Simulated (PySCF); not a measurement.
## What settings do to a single point of Yb(CCH)3

The sound run of Yb(CCH)3 (singlet in the valence; each metal's 4f electrons, 13 of them, lie in its core potential, out of spins and levels) uses PySCF 2.14.0, RKS PBE, Yb lcecp-1-SVP with ECP59, C def2-SVP, H def2-SVP; non-relativistic Hamiltonian with scalar-relativistic core potentials where named; density fitting; no spin-orbit coupling, grid (50, 194), threshold 1e-8 Eh and 55 cycles, at the relaxed geometry:

```xyz
10

Yb    0.0000    0.0000    0.0000
C     2.2851    0.0000    0.0000
C     3.5268    0.0000    0.0000
H     4.6112    0.0000    0.0000
C    -1.1425    1.9789    0.0000
C    -1.7634    3.0543    0.0000
H    -2.3056    3.9934    0.0000
C    -1.1425   -1.9789    0.0000
C    -1.7634   -3.0543    0.0000
H    -2.3056   -3.9934    0.0000
```

There Yb1 has a Mulliken charge of 0.98 e and the dipole about the centre of mass is 0.00 D. Each run below changes one thing and starts from free metal ions and neutral atoms unless it says otherwise; with 55 cycles, smearing, a level shift and second-order steps follow where DIIS fails, and their cycles count. Energy shifts count from the sound run. On f atoms grids over 110 angular points are at least (60, 302).

| change | outcome | cycles | energy shift (eV) | largest force component (eV/Å) | charge on Yb1 (e) | dipole about the centre of mass (D) |
| --- | --- | --- | --- | --- | --- | --- |
| grid (15, 26) | converged | 11 | 0.0458 | 2.76 | 0.88 | 0.20 |
| threshold 0.0001 | converged | 7 | 0.0000 | 0.01 | 0.98 | 0.00 |

**Question.** One further run converged with energy shift (eV) 0.84, largest force component (eV/Å) 3.47, charge on Yb1 (e) 1.06, dipole about the centre of mass (D) 0.00. Which change was it?
A. all coordinates × 1.05
B. start from a density of up to 30 smeared cycles (not counted)
C. C8 put 0.5 Å from Yb1, limit 93 cycles

**Answer.** A.

**Question.** And the other changes listed?

**Answer.** 
```
                                                       change        outcome  cycles  energy shift (eV)  largest force component (eV/Å)  charge on Yb1 (e)  dipole about the centre of mass (D)
start from a density of up to 30 smeared cycles (not counted)      converged       9             0.0000                            0.01               0.98                                 0.00
                       C8 put 0.5 Å from Yb1, limit 93 cycles  not converged      93                  –                               –                  –                                    –
```

Unsound on purpose, so not properties of the compound: grid (15, 26).

Forces carry noise of the integration grid, about 0.01 to 0.03 eV/Å.

An lcecp potential fixes the number of 4f electrons, so in runs with it no electron can move into or out of that shell.

Time and hardware: 7 timed runs behind this (inputs of 10 atoms; 1 unconverged or failed) lasted 3.2 to 29 s of wall time each (median 6 s), on 4 threads of Arm Neoverse V1. The hosts were shared, so the times are rough.
